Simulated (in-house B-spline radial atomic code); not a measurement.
**LC-wPBE excitations of Ra8+**

Method: LC-wPBE. Computed with a B-spline radial code for spherical atoms: linear response of the closed shell [Xe] 4f14 5d10 6s2 with the functional's adiabatic kernel; scalar-relativistic (spin-free one-electron X2C), finite nucleus, no spin-orbit coupling, no double excitations, S, P, D and F terms only; shells from n = 4 respond. Only terms of natural parity with L up to 3 were computed.

Spin-orbit coupling is strong here, so these LS terms don't match observed levels.

Command:
```bash
python run_td.py task.json out
```
Settings (radii: box in bohr, nucleus in fm):
```
Z                        88
electrons                80
configuration            [Xe] 4f14 5d10 6s2
hamiltonian              x2c
method                   lc_wpbe
box_radius               11.59
rms_radius               5.7211
intervals                68
```

Run time, properties included: 6.7 s on 1 thread of Arm Neoverse N1 (shared host).

The lowest states, in the order of their Tamm-Dancoff energies; the method's threshold (minus the highest occupied level) is 125.22 eV. Labels give the largest channel, * marks a mixed state, and oscillator strengths are full-response dipole values. Semilocal kernels can invert the small singlet-triplet splittings of Rydberg terms. Energies in eV:

```json
{"state": "6s → 6p 3P", "full response": "21.249", "Tamm-Dancoff": "21.354", "oscillator strength": "-"}
{"state": "6s → 6p 1P", "full response": "25.456", "Tamm-Dancoff": "25.991", "oscillator strength": "1.76"}
{"state": "6s → 5f 3F", "full response": "?", "Tamm-Dancoff": "?", "oscillator strength": "-"}
{"state": "6s → 5f 1F", "full response": "39.59", "Tamm-Dancoff": "39.61", "oscillator strength": "-"}
{"state": "6s → 6d 3D", "full response": "49.32", "Tamm-Dancoff": "49.34", "oscillator strength": "-"}
{"state": "6s → 6d 1D", "full response": "50.54", "Tamm-Dancoff": "50.58", "oscillator strength": "-"}
{"state": "6s → 7s 3S", "full response": "57.64", "Tamm-Dancoff": "57.64", "oscillator strength": "-"}
{"state": "6s → 7s 1S", "full response": "?", "Tamm-Dancoff": "?", "oscillator strength": "-"}
{"state": "5d → 6p 3P", "full response": "64.31", "Tamm-Dancoff": "64.34", "oscillator strength": "-"}
{"state": "5d → 6p 3F", "full response": "64.57", "Tamm-Dancoff": "64.60", "oscillator strength": "-"}
{"state": "5d → 6p 1F", "full response": "65.22", "Tamm-Dancoff": "65.23", "oscillator strength": "-"}
{"state": "5d → 6p 1P", "full response": "66.47", "Tamm-Dancoff": "66.56", "oscillator strength": "1.33"}
{"state": "6s → 7p 3P", "full response": "66.84", "Tamm-Dancoff": "66.85", "oscillator strength": "-"}
{"state": "6s → 7p 1P", "full response": "67.24", "Tamm-Dancoff": "67.27", "oscillator strength": "0.00026"}
{"state": "6s → 6f 3F", "full response": "74.59", "Tamm-Dancoff": "74.59", "oscillator strength": "-"}
{"state": "6s → 6f 1F", "full response": "74.69", "Tamm-Dancoff": "74.69", "oscillator strength": "-"}
```

Problem. Where does 6s → 5f 3F lie?

Solution. At 38.09 eV in full response, 38.15 eV in Tamm-Dancoff.

Problem. Where does 6s → 7s 1S lie?

Solution. At 58.62 eV in full response, 58.67 eV in Tamm-Dancoff.

Problem. How large is the singlet-triplet splitting of 6s → 6p (P terms) in Tamm-Dancoff?

Solution. 4.64 eV, from the unrounded values.

Problem. What polarisabilities and dispersion coefficient does the method give?

Solution. Dipole 3.258 bohr³, quadrupole 4.208 bohr⁵, C6 12.73 hartree·bohr⁶ for two such species.
